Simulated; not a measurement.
All-electron atom: Bh in [Rn] 5f14 6d7 (not the ground configuration). Calculated with a radial shooting solver on a logarithmic mesh with Libxc functionals: Dirac Kohn-Sham, PBE, spin-unpolarised, spherical densities, finite nucleus; open shells are shared between the two j in proportion to 2j + 1; Fermi nuclear charge, rms radius 5.97 fm (estimated from 0.836 A^(1/3) + 0.57 fm).

Unscreened Slater integrals over Kohn-Sham orbitals (hartree). Large and small components are both included.

| integral | value |
|---|---|
| F0(6d5/2,6d5/2) | 0.37212 |
| F2(6d5/2,6d5/2) | 0.18593 |
| F4(6d5/2,6d5/2) | 0.12029 |
| F0(6d5/2,6d3/2) | 0.39240 |
| F2(6d5/2,6d3/2) | 0.19662 |
| G2(6d5/2,6d3/2) | 0.19551 |
| G4(6d5/2,6d3/2) | 0.12710 |
| F0(6d5/2,5f7/2) | 0.48947 |
| F2(6d5/2,5f7/2) | 0.12518 |
| F4(6d5/2,5f7/2) | 0.059418 |
| G1(6d5/2,5f7/2) | 0.046557 |
| G3(6d5/2,5f7/2) | 0.038805 |
| G5(6d5/2,5f7/2) | 0.030382 |
| F0(6d5/2,5f5/2) | 0.49068 |
| F2(6d5/2,5f5/2) | 0.12162 |
| F4(6d5/2,5f5/2) | 0.056827 |
| G1(6d5/2,5f5/2) | 0.042031 |
| G3(6d5/2,5f5/2) | 0.035888 |
| G5(6d5/2,5f5/2) | 0.028323 |
| F0(6d3/2,6d3/2) | 0.41600 |
| F2(6d3/2,6d3/2) | 0.21141 |
| F0(6d3/2,5f7/2) | 0.53692 |
| F2(6d3/2,5f7/2) | 0.15196 |
| G3(6d3/2,5f7/2) | 0.051742 |
| G5(6d3/2,5f7/2) | 0.040183 |
| F0(6d3/2,5f5/2) | 0.53848 |
| F2(6d3/2,5f5/2) | 0.14792 |
| G1(6d3/2,5f5/2) | 0.057890 |
| G3(6d3/2,5f5/2) | 0.048004 |
| F0(5f7/2,5f7/2) | 1.0719 |
| F2(5f7/2,5f7/2) | 0.54008 |
| F4(5f7/2,5f7/2) | 0.35704 |
| F6(5f7/2,5f7/2) | 0.26406 |
| F0(5f7/2,5f5/2) | 1.0860 |
| F2(5f7/2,5f5/2) | 0.54716 |
| F4(5f7/2,5f5/2) | 0.36186 |
| G2(5f7/2,5f5/2) | 0.54580 |
| G4(5f7/2,5f5/2) | 0.36112 |
| G6(5f7/2,5f5/2) | 0.26718 |
| F0(5f5/2,5f5/2) | 1.1006 |
| F2(5f5/2,5f5/2) | 0.55506 |
| F4(5f5/2,5f5/2) | 0.36738 |

Time and hardware: the calculation behind this took 0.21 s of wall time on one thread (processor not recorded).
